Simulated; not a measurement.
```yaml
crystal:
  periodic: [false, false, false]
  atoms:
    - {symbol: O, position_ang: [1.830838, 2.136923, -0.362626]}
    - {symbol: S, position_ang: [2.346796, 0.768185, -0.576795]}
    - {symbol: O, position_ang: [1.920621, 0.107969, -1.830910]}
    - {symbol: O, position_ang: [3.745309, 0.529684, -0.168407]}
    - {symbol: C, position_ang: [1.396266, -0.213941, 0.714558]}
    - {symbol: F, position_ang: [1.596112, -1.544123, 0.535183]}
    - {symbol: F, position_ang: [1.846457, 0.099988, 1.958397]}
    - {symbol: C, position_ang: [-0.129669, 0.008893, 0.776642]}
    - {symbol: F, position_ang: [-0.399274, 1.239126, 1.243417]}
    - {symbol: F, position_ang: [-0.637386, -0.890715, 1.680297]}
    - {symbol: C, position_ang: [-0.935393, -0.194443, -0.529424]}
    - {symbol: F, position_ang: [-0.799023, 0.872472, -1.325422]}
    - {symbol: F, position_ang: [-0.538842, -1.310147, -1.167949]}
    - {symbol: C, position_ang: [-2.459178, -0.365270, -0.278396]}
    - {symbol: F, position_ang: [-3.107024, -0.241773, -1.444944]}
    - {symbol: F, position_ang: [-2.746897, -1.568839, 0.220378]}
    - {symbol: F, position_ang: [-2.929732, 0.566021, 0.556001]}
basis:
  gaussian: {orbitals: def2-SVP}
total_charge: -1
hamiltonian: {xc: {name: CAM-B3LYP}, dispersion: d3bjatm}
scf: {omitted_lower_state_checks: [starts]}
output: {forces: true}
```

```sh
$ dft run in.yaml --threads 4 --pin off --events-out ev --progress --plain --max-ram 6963MiB
```

Output, abridged:

```
Functional definition: CAM-B3LYP
2283 factors; integrals over basis functions are off by at most 1.3e-3 eV
504 factors; integrals over basis functions are off by at most 2.0e-6 eV
mean field evaluation 1: about -45518.8760 eV, gradient 1.0e2 eV
mean field evaluation 2: about -45497.9252 eV, gradient 1.5e2 eV
mean field evaluation 4: about -45536.2655 eV, gradient 5.4e0 eV
mean field evaluation 8: about -45536.7990 eV, gradient 1.2e0 eV
mean field evaluation 16: about -45536.8014 eV, gradient 4.7e-4 eV
mean field -45536.80137693 eV, -1673.4465846496 hartree, gradient 3.9e-5 eV, S^2 0.000000; 0 other end points of the search recorded, 0 dependent functions left out
reference -45536.80147121 eV, -1673.4465881142 hartree; 73, 73 occupied and 169, 169 virtual orbitals, 2283 factors
Total energy: -45537.21726094 eV, -1673.4618681052 hartree
Atom 0 at     1.830838     2.136923    -0.362626 Å, force     0.211340    -0.589129    -0.098265 eV/Å
Atom 1 at     2.346796     0.768185    -0.576795 Å, force     0.141836     0.042214    -0.073003 eV/Å
Atom 2 at     1.920621     0.107969    -1.830910 Å, force     0.169222     0.300244     0.540895 eV/Å
Atom 3 at     3.745309     0.529684    -0.168407 Å, force    -0.618896     0.117236    -0.197508 eV/Å
Atom 4 at     1.396266    -0.213941     0.714558 Å, force     0.171108    -0.172421     0.207969 eV/Å
Atom 5 at     1.596112    -1.544123     0.535183 Å, force    -0.062371     0.409686     0.048384 eV/Å
Atom 6 at     1.846457     0.099988     1.958397 Å, force    -0.124501    -0.099285    -0.393821 eV/Å
Atom 7 at    -0.129669     0.008893     0.776642 Å, force    -0.175887     0.014820     0.261177 eV/Å
Atom 8 at    -0.399274     1.239126     1.243417 Å, force     0.060022    -0.352240    -0.126039 eV/Å
Atom 9 at    -0.637386    -0.890715     1.680297 Å, force     0.173683     0.305250    -0.303623 eV/Å
Atom 10 at    -0.935393    -0.194443    -0.529424 Å, force     0.016304    -0.031843    -0.215012 eV/Å
Atom 11 at    -0.799023     0.872472    -1.325422 Å, force    -0.033390    -0.305677     0.203884 eV/Å
Atom 12 at    -0.538842    -1.310147    -1.167949 Å, force    -0.097465     0.334862     0.183720 eV/Å
Atom 13 at    -2.459178    -0.365270    -0.278396 Å, force    -0.250357    -0.019154    -0.019435 eV/Å
Atom 14 at    -3.107024    -0.241773    -1.444944 Å, force     0.189947    -0.035946     0.364525 eV/Å
Atom 15 at    -2.746897    -1.568839     0.220378 Å, force     0.092420     0.359366    -0.137845 eV/Å
Atom 16 at    -2.929732     0.566021     0.556001 Å, force     0.136985    -0.277982    -0.246003 eV/Å
Dipole moment:    -1.806237    -0.573195     0.410115 e Å
Checks for a lower state left out: starts
```

It took 10 s on 4 threads of Arm Neoverse V2 on a shared host, peak host memory 1.3 GiB.

The highest occupied level of an anion often lies above zero with these methods, and sets without diffuse functions describe the outer electron poorly.

The dipole of an ion depends on the origin.
